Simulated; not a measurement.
Correlation energies from several functionals, in hartree. Species: Li [He] 2s1; Al2+ [Ne] 3s1; Lu+ [Xe] 4f14 6s2; Lr3+ [Rn] 5f14. Method: non-relativistic Kohn-Sham, exchange-only PBE, spin-polarised, spherical densities, point nucleus; computed with a radial shooting solver on a logarithmic mesh with Libxc functionals. Every spin shell is full or empty, so the densities are truly spherical. Functionals are evaluated on that one density, not self-consistently.

[
 {"functional": "PW92", "Li": "-0.15050", "Al2+": "-0.87668", "Lu+": "-7.1814", "Lr3+": "-10.978"},
 {"functional": "VWN5", "Li": "-0.15118", "Al2+": "-0.88120", "Lu+": "-7.2113", "Lr3+": "-11.021"},
 {"functional": "PZ", "Li": "-0.14987", "Al2+": "-0.87354", "Lu+": "-7.1856", "Lr3+": "-10.992"},
 {"functional": "Wigner", "Li": "-0.10418", "Al2+": "-0.54261", "Lu+": "-3.7773", "Lr3+": "-5.4638"},
 {"functional": "Chachiyo", "Li": "-0.14735", "Al2+": "-0.86094", "Lu+": "-7.0999", "Lr3+": "-10.869"},
 {"functional": "PBEsol", "Li": "-0.064016", "Al2+": "-0.46359", "Lu+": "-4.6763", "Lr3+": "-7.3596"},
 {"functional": "LYP", "Li": "-0.053788", "Al2+": "-0.44298", "Lu+": "-3.7657", "Lr3+": "-5.6292"},
 {"functional": "PW91", "Li": "-0.056729", "Al2+": "-0.43371", "Lu+": "-4.4760", "Lr3+": "-7.0778"},
 {"functional": "AM05", "Li": "-0.13138", "Al2+": "-0.79050", "Lu+": "-6.7461", "Lr3+": "-10.406"},
 {"functional": "TPSS", "Li": "-0.048895", "Al2+": "-0.39313", "Lu+": "-4.1641", "Lr3+": "-6.6139"},
 {"functional": "revTPSS", "Li": "-0.051941", "Al2+": "-0.40306", "Lu+": "-4.2034", "Lr3+": "-6.6578"},
 {"functional": "B95", "Li": "-0.053798", "Al2+": "-0.46197", "Lu+": "-5.1737", "Lr3+": "-8.2967"},
 {"functional": "Tao-Mo", "Li": "-0.034330", "Al2+": "-0.35388", "Lu+": "-4.0651", "Lr3+": "-6.5013"}
]

Cost: 4 timed runs behind this needed 0.07 to 0.32 s of wall time each, on one thread (processor not recorded).
